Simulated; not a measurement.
Reactions of `B[SiH]([GeH3])C#N`.

Program: an electronic-structure code. Geometries: PBE0-D4/def2-TZVP. ΔE: electronic, gas phase. CBS: MP2 limit from def2 TZ/QZ plus the TZ coupled-cluster correction, frozen cores. This one scheme is used for every species, atoms too. For atomizations the MP2-based limit and the directly extrapolated one differ by several kJ/mol either way, and by 10 to 25 for some Ge, Se and Sn compounds, so smaller differences from it don't rank the levels. Functionals use def2-TZVPP. Open shells (•) are unrestricted, without spin–orbit coupling. Spin–orbit coupling would lower the free atoms: a little for B, C, Si; clearly for Ge. Elements past krypton have def2 core potentials. Bonds to Ge, Sb are less sure, by a few kJ/mol each and by 10 to 20 or more in all where they break to atoms, as the def2 sets lack core-valence functions. Scalar relativity is left out up to krypton. Each species was taken in one conformer, which may not be the lowest.

| reaction | CCSD(T)/CBS(def2) (kcal/mol) |
| --- | --- |
| `B[SiH]([GeH3])C#N` → `B[SiH2]C#N` + `[GeH2]` | 46.8 |
| `B[SiH]([GeH3])C#N` + `OC(F)F` → `FC(F)[O][GeH3]` + `B[SiH2]C#N` | -0.2 |
| `B[SiH]([GeH3])C#N` → B• + C• + Ge• + 6 H• + N• + Si• | 885.2 |
| `B[SiH]([GeH3])C#N` + H₂ → `B[SiH2]C#N` + GeH₄ | 1.7 |
| `B[SiH]([GeH3])C#N` + stibine → `[GeH3][SbH2]` + `B[SiH2]C#N` | ? |
| `B[SiH]([GeH3])C#N` + CH₄ → `C[SiH]([GeH3])C#N` + BH₃ | ? |

Fill in the missing values. (Best estimate.)

The program gave: `B[SiH]([GeH3])C#N` + stibine → `[GeH3][SbH2]` + `B[SiH2]C#N`: -6.1 kcal/mol; `B[SiH]([GeH3])C#N` + CH₄ → `C[SiH]([GeH3])C#N` + BH₃: -1.0 kcal/mol.

Largest T1 diagnostic: 0.014, for `[SbH3]`.

Wall-clock times of runs on species here (2 to 12 atoms): PBE0-D4/def2-TZVPP single point (12 runs), 0.05 to 4.3 s each; PBE0-D4/def2-TZVP relaxation (12 runs), 0.15 to 52 s each; CCSD(T)/def2-TZVPP single point (12 runs), 0.1 s to 5.4 min each; PBE0-D4/def2-TZVP vibrational analysis (12 runs), 0.15 s to 5.5 min each. They ran on 2 to 4 threads of various Arm Neoverse and Intel Xeon processors (where recorded). Some hosts were shared, and the program was a development build.
